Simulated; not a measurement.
C3H8OSi, SMILES `C=C(C)O[SiH3]` at its PBE0-D4/def2-TZVP geometry, where that method's forces vanish. The species carries charge 0 and has multiplicity 1.

```xyz
13

C    -1.6132   -1.2634    0.5308
C    -0.5501   -0.5392    0.2007
C     0.8305   -1.0824    0.0507
O    -0.6979    0.7967   -0.0235
Si    0.4061    1.9484   -0.4386
H    -1.5136   -2.3240    0.7120
H    -2.5894   -0.8064    0.6233
H     0.8476   -2.1531    0.2477
H     1.2091   -0.9130   -0.9625
H     1.5203   -0.5936    0.7464
H     1.4728    2.0781    0.5894
H    -0.3675    3.2059   -0.5296
H     1.0452    1.6458   -1.7468
```

(1) What forces (eV/Å) does ωB97M-V/def2-TZVPP give on these atoms? (An estimate is asked.)

## Answers

(1) The calculation gave: 
```
C1   0.011  0.002 -0.002
C2  -0.237 -0.308  0.101
C3   0.268 -0.075 -0.035
O4  -0.062  0.234 -0.032
Si5  0.141  0.209 -0.065
H6   0.005  0.073 -0.015
H7   0.078 -0.016 -0.011
H8  -0.006  0.080 -0.014
H9  -0.039 -0.012  0.076
H10 -0.061 -0.036 -0.049
H11 -0.124 -0.024 -0.119
H12  0.102 -0.153  0.009
H13 -0.074  0.027  0.155
```

Wall-clock times of runs on this molecule (13 atoms): PBE0-D4/def2-TZVPP single point, 3.6 s; B97M-V/def2-TZVPP single point, 7.5 s; PBE0-D4/def2-TZVP relaxation, 24 s; PBE0-D4/def2-TZVP vibrational analysis, 2.5 min. They ran on 4 threads of Intel Xeon Platinum 8488C. The hosts were shared, and the program was a development build.
